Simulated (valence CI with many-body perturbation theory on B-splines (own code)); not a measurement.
# Rn53+: calculated level list

Level of theory: configuration interaction combined with many-body perturbation theory (CI+MBPT): five valence electrons over a frozen Dirac-Fock core [Ar] 3d10, radial functions for each j: 11 s, 11 p, 10 d, 8 f, 5 g, 2 h, with the one-electron correlation potential Σ1 (screened to all orders), the two-electron term Σ2, the three-electron term Σ3, Breit, model QED; selected single and double excitations, second order for the rest, scaled by the run's own slope (own B-spline code, finite nucleus).

The last digits are not significant, and no measured levels were compared; by estimate large intervals hold to a few tenths of a per cent, small ones and those within an open d or f shell to about a per cent. Among the levels kept, up to 2100 cm⁻¹ of a level comes from second order outside the variational space, and about a tenth of that is noise between levels of different J, which matters for small intervals.

Levels 1 to 45 of 170, with energies above the lowest level, (4s^2 4p1/2^2 4p3/2) J=3/2. "Leading %" is the weight of the configuration and term that name the level; weights of strongly mixed levels are sums over their largest components and can fall short, so below about 35 % the name and the second component can differ from the true leading terms, or belong to a minority configuration. In the jj column 3d3/2^4 stands for four electrons in 3d with j = 3/2. Lifetimes count E1, E2, E3, M1 and M2 decay at the calculated energies, and are blank where another channel may lead or the interval is too uncertain; long ones can be off by a factor of two.

```
No.  Configuration  Term    J  E (× 10³ cm⁻¹)  Leading %  Lifetime                     Leading jj      g
  1         4s²4p³   ²P°  3/2            0.00         48                4s^2 4p1/2^2 4p3/2 (99 %)  1.345
  2       4s²4p²4d    ²D  3/2          1594.0         41   30.3 ps      4s^2 4p1/2^2 4d3/2 (99 %)  0.784
  3         4s²4p³   ⁴S°  3/2          1665.5         55   11.8 ns      4s^2 4p1/2 4p3/2^2 (99 %)  1.459
  4         4s²4p³   ²D°  5/2          1719.4         99   48.8 ns      4s^2 4p1/2 4p3/2^2 (99 %)  1.193
  5         4s²4p³   ²P°  1/2          1788.6         99   18.9 ns      4s^2 4p1/2 4p3/2^2 (99 %)  0.655
  6       4s²4p²4d    ²D  5/2          2024.5         33   2.18 ps      4s^2 4p1/2^2 4d5/2 (98 %)  1.202
  7          4s4p⁴    ⁴P  5/2          2723.5         68   2.30 ps      4s 4p1/2^2 4p3/2^2 (95 %)  1.466
  8          4s4p⁴    ²S  1/2          2875.0         60   1.10 ps      4s 4p1/2^2 4p3/2^2 (94 %)  2.058
  9          4s4p⁴    ²P  3/2          2890.9         44    582 fs      4s 4p1/2^2 4p3/2^2 (89 %)  1.176
 10       4s²4p²4d    ⁴F  5/2          3249.8         46   46.9 ps  4s^2 4p1/2 4p3/2 4d3/2 (98 %)  0.960
 11       4s²4p²4d    ⁴F  3/2          3257.1         39   4.96 ps  4s^2 4p1/2 4p3/2 4d3/2 (98 %)  0.901
 12       4s²4p²4d    ⁴D  1/2          3258.0         80   44.6 ps  4s^2 4p1/2 4p3/2 4d3/2 (99 %)  0.191
 13       4s²4p²4d    ²G  7/2          3305.7         52    333 ps  4s^2 4p1/2 4p3/2 4d3/2 (98 %)  1.027
 14       4s²4p²4d    ²D  5/2          3452.9         37    242 fs  4s^2 4p1/2 4p3/2 4d3/2 (94 %)  1.166
 15         4s²4p³   ²P°  3/2          3463.9         51   3.98 ns            4s^2 4p3/2^3 (99 %)  1.311
 16       4s²4p²4d    ²D  3/2          3471.1         35    180 fs  4s^2 4p1/2 4p3/2 4d3/2 (91 %)  1.195
 17       4s²4p²4d    ²P  1/2          3480.2         38    221 fs  4s^2 4p1/2 4p3/2 4d3/2 (95 %)  1.700
 18       4s²4p²4d    ⁴D  7/2          3609.7         48    675 ps  4s^2 4p1/2 4p3/2 4d5/2 (99 %)  1.308
 19       4s²4p²4d    ²G  9/2          3671.1         63    304 ns  4s^2 4p1/2 4p3/2 4d5/2 (99 %)  1.186
 20       4s²4p²4d    ²P  3/2          3671.5         46   3.08 ps  4s^2 4p1/2 4p3/2 4d5/2 (96 %)  1.351
 21       4s²4p²4d    ²F  5/2          3692.0         36   3.08 ps  4s^2 4p1/2 4p3/2 4d5/2 (96 %)  1.123
 22       4s²4p²4f   ²F°  5/2          3783.4         39   2.73 ps      4s^2 4p1/2^2 4f5/2 (97 %)  0.847
 23       4s²4p²4d    ²D  5/2          3800.1         38    728 fs  4s^2 4p1/2 4p3/2 4d5/2 (95 %)  1.276
 24       4s²4p²4d    ²F  7/2          3808.5         61   1.04 ps  4s^2 4p1/2 4p3/2 4d5/2 (96 %)  1.127
 25       4s²4p²4d    ²D  3/2          3834.4         61   1.52 ps  4s^2 4p1/2 4p3/2 4d5/2 (97 %)  0.933
 26       4s²4p²4d    ²P  1/2          3849.5         55   1.18 ps  4s^2 4p1/2 4p3/2 4d5/2 (96 %)  1.214
 27       4s²4p²4f   ²F°  7/2          3912.0         35   3.78 ps      4s^2 4p1/2^2 4f7/2 (97 %)  1.140
 28        4s4p³4d   ⁴D°  5/2          4291.6         29   14.2 ps  4s 4p1/2^2 4p3/2 4d3/2 (96 %)  1.263
 29        4s4p³4d   ⁴D°  3/2          4298.2         27   7.38 ps  4s 4p1/2^2 4p3/2 4d3/2 (97 %)  1.281
 30        4s4p³4d   ⁴P°  1/2          4300.4         46   16.9 ps  4s 4p1/2^2 4p3/2 4d3/2 (97 %)  2.385
 31        4s4p³4d   ⁴F°  7/2          4345.2         23   13.2 ps  4s 4p1/2^2 4p3/2 4d3/2 (92 %)  1.255
 32        4s4p³4d   ²D°  3/2          4434.4         30   1.08 ps  4s 4p1/2^2 4p3/2 4d3/2 (88 %)  1.001
 33          4s4p⁴    ⁴P  3/2          4444.4         76    730 fs        4s 4p1/2 4p3/2^3 (93 %)  1.544
 34        4s4p³4d   ⁴D°  1/2          4500.8         47    635 fs  4s 4p1/2^2 4p3/2 4d3/2 (94 %)  0.546
 35        4s4p³4d   ²F°  5/2          4503.0         33    490 fs  4s 4p1/2^2 4p3/2 4d3/2 (93 %)  0.919
 36          4s4p⁴    ²D  5/2          4530.5         67    718 fs        4s 4p1/2 4p3/2^3 (93 %)  1.303
 37          4s4p⁴    ²P  1/2          4636.7         58    324 fs        4s 4p1/2 4p3/2^3 (91 %)  1.360
 38        4s4p³4d   ⁴F°  9/2          4642.3         49   25.7 ps  4s 4p1/2^2 4p3/2 4d5/2 (98 %)  1.348
 39          4s4p⁴    ²P  3/2          4647.3         45    332 fs        4s 4p1/2 4p3/2^3 (91 %)  1.083
 40        4s4p³4d   ⁴D°  5/2          4734.8         30   1.58 ps  4s 4p1/2^2 4p3/2 4d5/2 (96 %)  1.379
 41        4s4p³4d   ²F°  7/2          4790.1         32   1.55 ps  4s 4p1/2^2 4p3/2 4d5/2 (90 %)  1.248
 42        4s4p³4d   ²D°  3/2          4794.3         35   1.97 ps  4s 4p1/2^2 4p3/2 4d5/2 (90 %)  1.131
 43        4s4p³4d   ⁴D°  7/2          4859.3         29    636 fs  4s 4p1/2^2 4p3/2 4d5/2 (92 %)  1.200
 44       4s²4p4d²   ⁴G°  5/2          4886.0         50    618 fs      4s^2 4p1/2 4d3/2^2 (94 %)  0.757
 45        4s4p³4d   ²P°  1/2          4903.3         48   1.47 ps  4s 4p1/2^2 4p3/2 4d5/2 (96 %)  0.661
```

The ionisation energy to 4s²4p² ³P0 of the next ion comes out as 3151.1 eV (NIST: 3149 ± 5 eV (theoretical)). All 170 levels together are meant to be complete up to 6945.8 × 10³ cm⁻¹.

Time and hardware: the run behind this took 7.1 min (wall time) on one thread of Intel Xeon Platinum 8259CL (Skylake/Cascade Lake). The host was shared with other jobs, which can slow a run.
